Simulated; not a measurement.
In3+, 46 electrons, occupied as [Kr] 4d10 (the NIST ground configuration).

Method: non-relativistic Kohn-Sham, r2SCAN, spin-polarised, spherical densities, point nucleus; meta-GGA in the generalised Kohn-Sham scheme; relativity is left out, which matters for an element this heavy; computed with a radial shooting solver on a logarithmic mesh with Libxc functionals.

Energy parts (hartree):
part                        energy
total                  -5740.76078
kinetic                 5738.54013
electron-nucleus      -13608.50765
Hartree                 2284.76309
exchange-correlation    -155.55635

Orbitals (lengths in bohr, moments of r in powers of bohr; <r^-3> diverges for s and p1/2; r(max) is where P^2 peaks):
orbital  occ.  eigenvalue (hartree)  <r^-3>  <1/r>   r(max)
1s          2             -987.6736       -  48.47  0.02056
2s          2             -146.0802       -  11.07   0.1139
2p          6             -136.3719    3800  11.06  0.08930
3s          2             -28.68660       -  3.986   0.3273
3p          6             -24.69492   686.8  3.898   0.3141
3d         10             -17.33361   108.3  3.746   0.2593
4s          2              -5.25561       -  1.554   0.7977
4p          6              -3.94454   117.3  1.444   0.8289
4d         10              -1.79849   12.63  1.166   0.9242

The highest occupied level is 4d at -48.939 eV. Virial ratio -V/T = 2.00039. The density falls to 0.001 e/bohr^3 at r = 2.94 bohr. Summed over all electrons, <r^2> = 25.57 bohr^2, which gives a Langevin (diamagnetic) susceptibility term of -20.3 x 10^-6 cm^3/mol.

Timing: the calculation behind this needed 0.14 s on one thread (processor not recorded).
